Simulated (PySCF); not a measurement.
Al(H)3(OH2) (AlH₅O), SMILES O.[AlH3] (of its parts, which are bonded in the computed structure), neutral, multiplicity 1.

Coordinates come from a TPSSh-D3(BJ)/def2-TZVP optimisation.

All values below come from r2SCAN/def2-TZVPD in PySCF.

Estimate the frontier levels, gap, dipole moment and polarisability. (An estimate is asked for; the answer gives what the named calculation found.)


The highest occupied level comes out as -6.64 eV and the lowest empty level comes out as -1.21 eV. The orbital gap is 5.43 eV and the dipole moment comes out as 4.50 D. The quadrupole, principal values (traceless, Buckingham form, about the centre of nuclear charge) is -6.45, -2.31, 8.77 D·Å, the mean static polarisability is 42.4 bohr³ (6.29 Å³) and the polarisability, principal values comes out as 40.4, 43.4, 43.4 bohr³.
